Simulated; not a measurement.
Results of a calculation; reference values are marked as such.
Species: Ir2+. Configuration: [Xe] 4f14 5d7. Level of theory: scalar-relativistic Kohn-Sham, r2SCAN, spin-polarised, spherical densities, finite nucleus; open shells are filled with parallel spins first (spin-orbit coupling, left out, can overturn this in heavy ions); meta-GGA in the generalised Kohn-Sham scheme; Fermi nuclear charge, rms radius 5.4032 fm (a radial shooting solver on a logarithmic mesh with Libxc functionals).

Radial electron density D(r) = 4 pi r^2 rho(r):

r (bohr),D(r) (e/bohr),spin D(r)
0.003155,44.16,-0.000400
0.004208,60.38,-0.000539
0.005613,78.23,-0.000689
0.007486,94.54,-0.000834
0.009984,104.7,-0.000977
0.01332,105.2,-0.00117
0.01776,98.16,-0.00143
0.02369,94.34,-0.00118
0.0316,106.8,0.00276
0.04214,132.2,0.0199
0.05621,143.1,0.0662
0.07437,124.9,0.145
0.09919,110.9,0.214
0.1323,128.1,0.167
0.1764,122.6,0.00946
0.2353,79.79,0.0336
0.3139,74.43,0.349
0.4186,83.14,0.353
0.5584,53.68,-0.0267
0.7447,26.92,0.373
0.9933,18.71,1.69
1.314,12.22,2.34
1.753,5.572,1.71
2.338,1.847,0.694
3.118,0.4103,0.150
4.159,0.04816,0.0143
5.547,0.002264,0.000425

D(r) has 4 maxima, at r = 0.0117, 0.0536, 0.149, 0.393 bohr, and minima at 0.0226, 0.0968, 0.276 bohr, inside which lie 1.89, 11.07, 29.88 electrons.

Timing: the run behind this took 0.26 s of wall time on one thread (processor not recorded).
